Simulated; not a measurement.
All-electron atom: Lv in [Rn] 5f14 6d10 7s2 7p4 (a chosen configuration; the ground configuration is not known). All-electron calculation, scalar-relativistic Kohn-Sham, PBEsol, spin-polarised, spherical densities, finite nucleus; open shells are filled with parallel spins first (spin-orbit coupling, left out, can overturn this in heavy ions); Fermi nuclear charge, rms radius 6.12 fm (estimated from 0.836 A^(1/3) + 0.57 fm). Program: a radial shooting solver on a logarithmic mesh with Libxc functionals.

Unscreened Slater integrals over Kohn-Sham orbitals (cm^-1). They are taken over the spin-up orbitals.

F0(7p,7p): 65886
F2(7p,7p): 35558
F0(7p,7s): 76959
G1(7p,7s): 36044
F0(7p,6d): 81264
F2(7p,6d): 26873
G1(7p,6d): 11054
G3(7p,6d): 8994.8
F0(7s,7s): 100590
F0(7s,6d): 113780
G2(7s,6d): 37753
F0(6d,6d): 140410
F2(6d,6d): 75387
F4(6d,6d): 51052

Derived for the open shells (J is the average intra-shell exchange parameter used in DFT+U). 7p: J = F2/5 = 7112 cm^-1.

Timing: the run behind this took 0.4 s of wall time on one thread (processor not recorded).
